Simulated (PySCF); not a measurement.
PySCF was given this input for As4 with charge +2, as a closed-shell singlet at a fixed, distorted tetrahedral geometry (two opposite edges are longer than the other four). The triplet, which may lie lower, was not tried, and the orbital energies and gap hold for the singlet only:
```python
from pyscf import gto, scf, dft

mol = gto.Mole()
mol.atom = '''
    As   -0.91408271    0.11757606   -1.17441154
    As    0.56448145    1.36964334    0.18453076
    As    0.91952912   -1.12533990   -0.34159932
    As   -0.56992786   -0.36187950    1.33148010
'''
mol.basis = 'pcseg-1'
mol.charge = 2
mol.verbose = 4
mol.build()

mf = dft.RKS(mol)
mf.xc = 'b3lyp'
mf = mf.density_fit(auxbasis='def2-universal-jkfit')
mf.kernel()
mf.analyze()
```

Task: Give the HOMO energy at the level DF-B3LYP/pcseg-1 (PySCF).

Result: -18.83 eV

Task: What is the computed number of basis functions (DF-B3LYP/pcseg-1)?

Result: 108

Task: Give the HOMO-LUMO gap at the level DF-B3LYP/pcseg-1.

Result: 2.36 eV

Task: What is the computed nuclear repulsion energy (DF-B3LYP/pcseg-1)?

Result: 1421.7195 Eh
